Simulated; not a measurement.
Values are calculated unless marked as measured or tabulated.
The terbium ion Tb4+, configuration [Xe] 4f6 6p1 (not the ground configuration).

Level of theory: non-relativistic Kohn-Sham, LDA (Slater exchange, Perdew-Zunger correlation), spin-polarised, spherical densities, point nucleus; open shells are filled with parallel spins first (spin-orbit coupling, left out, can overturn this in heavy ions); relativity is left out, which matters for an element this heavy (a radial shooting solver on a logarithmic mesh with Libxc functionals).

Energy parts (eV):
total: -305264.57
kinetic: 305141.64
electron-nucleus: -721127.08
Hartree: 117155.65
exchange-correlation: -6434.79

Orbitals (lengths in bohr, moments of r in powers of bohr; r(max) is where P^2 peaks; r(90%) holds 90 % of the orbital's charge):
orbital,occ.,eigenvalue (eV),<1/r>,r(max),<r^4>,r(90%)
1s up,1,-48650.00,64.42,0.01548,1.340e-06,0.0415
1s down,1,-48649.99,64.42,0.01548,1.340e-06,0.0415
2s up,1,-7829.706,14.99,0.08478,0.0002254,0.152
2s down,1,-7829.516,14.99,0.08478,0.0002253,0.152
2p up,3,-7461.011,15.02,0.06594,0.0001434,0.136
2p down,3,-7460.887,15.02,0.06594,0.0001433,0.136
3s up,1,-1785.854,5.658,0.2359,0.008357,0.374
3s down,1,-1782.437,5.664,0.2358,0.008327,0.374
3p up,3,-1620.518,5.602,0.2232,0.007624,0.367
3p down,3,-1617.382,5.608,0.2231,0.007591,0.366
3d up,5,-1311.212,5.505,0.1778,0.005473,0.338
3d down,5,-1308.887,5.511,0.1777,0.005439,0.338
4s up,1,-402.9345,2.436,0.5358,0.1987,0.822
4s down,1,-397.1111,2.433,0.5358,0.1998,0.823
4p up,3,-337.6802,2.347,0.5400,0.2245,0.849
4p down,3,-331.9147,2.342,0.5400,0.2263,0.851
4d up,5,-220.7044,2.152,0.5441,0.3030,0.918
4d down,5,-215.0611,2.145,0.5443,0.3082,0.921
5s up,1,-95.1774,1.010,1.204,5.271,1.86
5s down,1,-92.9863,0.9961,1.215,5.487,1.88
4f up,6,-75.5735,1.739,0.5238,0.8477,1.17
5p up,3,-75.4335,0.9200,1.290,7.632,2.05
5p down,3,-73.5912,0.9064,1.304,7.948,2.07
4f down,0,-70.2831,1.717,0.5263,0.9515,1.20
6p up,1,-29.1444,0.4108,2.985,163.3,4.39
6p down,0,-27.7228,0.4087,2.995,172.3,4.46

The highest occupied level is 6p up at -29.144 eV. The configuration is held as typed, so some empty levels lie below it. The spin density at the nucleus is -0.344 e/bohr^3 (1s -0.029, 2s -0.582, 3s -4.545, 4s 1.623, 5s 3.189). Virial ratio -V/T = 2.00040.

The run behind this needed 0.2 s on one thread (processor not recorded).
